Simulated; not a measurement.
**One reagent, a row of partners**

Four-centre ligand exchange: CH₄O ([CH3][OH]) meets different compounds of Si. Each row is one chosen step, not always the lowest open to these reactants.

Gas-phase electronic energies, without zero-point energy, by CCSD(T) at an estimated basis limit (MP2 extrapolated from triple and quadruple zeta, plus CCSD(T) − MP2 in triple zeta); the program, def2-TZVPP and QZVPP, frozen cores, on PBE0-D4/def2-TZVP structures. Extrapolation: Hartree–Fock as exp(−7.88 √X), correlation as X^−2.97. All energies, in kJ/mol, count from the separated reactants, without counterpoise correction; the start and end structures are the complexes reached by relaxing down from the saddle, and deeper ones may exist. Brackets give SMILES, or, where every atom is bracketed, only which atoms are joined. Steps whose reference was doubtful or whose search ended elsewhere are left out.

| reactants | products | broken | formed | start structure | saddle | end structure | saddle by PBE-D4/TZ |
| --- | --- | --- | --- | --- | --- | --- | --- |
| SiH₂Cl₂ ([Cl][SiH2][Cl]) + CH₄O ([CH3][OH]) | CH₄Cl₂OSi ([CH3][O][SiH]([Cl])[Cl]) + H₂ | H–O, H–Si | H–H, O–Si | -21.1 | 128.8 | -95.7 | 95.6 |
| Si₂H₆O ([SiH3][O][SiH3]) + CH₄O ([CH3][OH]) | CH₈O₂Si₂ ([CH3][O][SiH2][O][SiH3]) + H₂ | H–O, H–Si | H–H, O–Si | -17.0 | 130.2 | -95.5 | 97.1 |
| SiH₃Cl ([SiH3][Cl]) + CH₄O ([CH3][OH]) | CH₅ClOSi ([CH3][O][SiH2][Cl]) + H₂ | H–O, H–Si | H–H, O–Si | -20.6 | ? | -82.4 | 103.9 |
| CH₆Si ([CH3][SiH3]) + CH₄O ([CH3][OH]) | C₂H₈OSi (CO[SiH2]C) + H₂ | H–O, H–Si | H–H, O–Si | -11.5 | 145.8 | -79.6 | 114.6 |
| CH₄O ([CH3][OH]) + SiH₄ | CH₆OSi ([CH3][O][SiH3]) + H₂ | H–O, H–Si | H–H, O–Si | -9.9 | 150.2 | -69.8 | 118.0 |
| Si₂H₆ ([SiH3][SiH3]) + CH₄O ([CH3][OH]) | CH₈OSi₂ ([CH3][O][SiH2][SiH3]) + H₂ | H–O, H–Si | H–H, O–Si | -11.7 | 146.7 | -63.0 | 113.9 |

Problem. Fit a straight line of the saddle against the PBE-D4 saddle to the 5 complete rows, and use it to predict the missing value.

Solution. Means: x̄ = 107.8, ȳ = 140.3. Σ(x − x̄)(y − ȳ) = 425.8 and Σ(x − x̄)² = 450.8, so the slope is 0.944 (correlation 1.00). For x = 103.9: y = 140.3 + 0.944 × (103.9 − (107.8)) = 136.6 kJ/mol. The calculation gives 138.3 kJ/mol, so the line misses by 1.7 kJ/mol.

Above its own start structure that saddle lies 158.9 kJ/mol.

Problem. How do the PBE-D4 saddles lie against the coupled-cluster estimate?

Solution. All lower, by 31.2 to 34.4 kJ/mol.

The T1 diagnostic stays at or below 0.014.

For scale, one of the runs: CCSD(T)/def2-TZVPP, 317 basis functions, launched by `dft run in.yaml --threads 8 --pin off --events-out ev --progress --plain --max-ram 19148MiB`. Hardware: 8 CPU threads of an Arm Neoverse V2, shared host. Wall time 3.7 min; peak host memory 12 GiB.
